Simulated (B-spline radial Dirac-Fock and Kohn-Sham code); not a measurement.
## Sg³⁺: non-radiative channels of the N7 vacancy

System: the Sg³⁺ ion in the configuration [Rn] 5f14 6d3 (predicted ground configuration).

Input of the calculation (task.json; shells as n, l, electrons):

```json
{"items": [{
  "Z": 106,
  "q": 3,
  "cfg": [[1, 0, 2], [2, 0, 2], [2, 1, 6], [3, 0, 2], [3, 1, 6], [3, 2, 10], [4, 0, 2], [4, 1, 6], [4, 2, 10], [4, 3, 14], [5, 0, 2], [5, 1, 6], [5, 2, 10], [5, 3, 14], [6, 0, 2], [6, 1, 6], [6, 2, 3]],
  "A": 269,
  "rrms": 5.9666,
  "do": ["binding", "quiet", "decay"],
  "holes": ["K", "L1", "L2", "L3", "M1", "M2", "M3", "M4", "M5", "N1", "N2", "N3", "N4", "N5", "N6", "N7"]
}]}
```

Run with: `python xray_run.py task.json out`

These are calculated numbers from a radial atomic solver; the model is one-electron (LDA, Dirac) transition rates at Dirac-Fock energies. Kinetic energies are configuration averages from the vacuum level; the two-hole energies are estimated from single-hole states.

```
transition  kinetic energy (eV)  width (meV)  share (%)
   N7-O1O7                76.42          100        7.8
   N7-O3O4                123.7         64.2        5.0
   N7-O3O5                146.6          113        8.9
   N7-O2O7                174.1         83.1        6.5
   N7-O3O7                317.2          144       11.3
   N7-O4O7                460.8          128       10.0
   N7-O5O7                483.3          165       12.9
   N7-O6O7                649.6          151       11.9
   N7-O7P3                650.5         21.6        1.7
   N7-O7O7                653.7          157       12.3
```

The listed channels hold 88 % of the non-radiative rate. Summed by principal shells, of 1.28 eV in all: NOO 92.8 %, NOP 7.1 %.
